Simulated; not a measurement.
Results of a calculation; reference values are marked as such.
Effect of the nuclear size on neutral thorium, [Rn] 6d2 7s2. Level of theory: Dirac Kohn-Sham, BLYP, spin-unpolarised, spherical densities, finite nucleus; open shells are shared between the two j in proportion to 2j + 1; Fermi nuclear charge, rms radius 5.7848 fm (a radial shooting solver on a logarithmic mesh with Libxc functionals). The rms radius is varied about that value; shifts are against it.

| rms radius (fm) | total energy shift (eV) | density at nucleus (e/bohr^3) | 1s1/2 shift (meV) | 2s1/2 shift (meV) | 6s1/2 shift (meV) | 6p1/2 shift (meV) | 7s1/2 shift (meV) | 6d5/2 shift (meV) | 7p1/2 (empty) shift (meV) |
|---|---|---|---|---|---|---|---|---|---|
| 4.8592 | -89.8 | 5.732e+06 | -35000 | -5770 | -15.9 | 1.32 | -1.41 | 1.27 | 0.465 |
| 5.3856 | -39.6 | 5.423e+06 | -15400 | -2540 | -7.00 | 0.584 | -0.624 | 0.562 | 0.205 |
| 5.7848 | 0 | 5.219e+06 | 0.000 | 0.000 | 0.000 | 0.000 | 0.000 | 0.000 | 0.000 |
| 6.3286 | 56.1 | 4.972e+06 | 21800 | 3600 | 9.90 | -0.823 | 0.882 | -0.795 | -0.290 |
| 7.0864 | 138 | 4.677e+06 | 53700 | 8850 | 24.4 | -2.02 | 2.17 | -1.96 | -0.713 |

Slopes of the eigenvalues against <r^2> in GHz/fm^2, as finite differences over the two radii next to the reference (eigenvalue slopes, not the field-shift constants of lines): 1s1/2 816000, 2s1/2 134000, 6s1/2 370, 6p1/2 -30.8, 7s1/2 33.0, 6d5/2 -29.7, 7p1/2 (empty) -10.8.

Timing: 5 timed runs behind this needed 0.21 to 0.23 s of wall time each (median 0.22 s), on one thread (processor not recorded).
